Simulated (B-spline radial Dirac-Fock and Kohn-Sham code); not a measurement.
**Magnetic form factor of the 5d shell of Fm²⁷⁺**

System: Fm²⁷⁺, configuration 1s2 2s2 2p6 3s2 3p6 3d10 4s2 4p6 4d10 4f14 5s2 5p6 5d5.

Method: Dirac-Fock orbitals of the configuration average with a finite nucleus. Computed with a radial atomic solver. ⟨j_K⟩ is the integral of the 5d radial density with the spherical Bessel function j_K(4πsr), s = sin θ/λ.

```
s (Å⁻¹)     ⟨j0⟩     ⟨j2⟩    ⟨j4⟩
      0   1.0000   0.0000  0.0000
   0.05   0.9911   0.0036  0.0000
    0.1   0.9648   0.0140  0.0001
   0.15   0.9221   0.0307  0.0003
    0.2   0.8651   0.0526  0.0010
   0.25   0.7961   0.0783  0.0024
    0.3   0.7179   0.1063  0.0047
   0.35   0.6337   0.1350  0.0082
    0.4   0.5464   0.1627  0.0132
   0.45   0.4592   0.1879  0.0197
    0.5   0.3748   0.2095  0.0277
    0.6   0.2234   0.2378  0.0477
    0.7   0.1053   0.2437  0.0712
    0.8   0.0257   0.2281  0.0949
    0.9  -0.0177   0.1961  0.1152
      1  -0.0317   0.1544  0.1293
    1.1  -0.0254   0.1102  0.1354
    1.2  -0.0080   0.0694  0.1331
    1.4   0.0322   0.0116  0.1081
    1.6   0.0546  -0.0101  0.0695
```

Radial moments of the shell: ⟨r²⟩ = 0.4855, ⟨r⁴⟩ = 0.3278, ⟨r⁶⟩ = 0.2824 in powers of bohr.
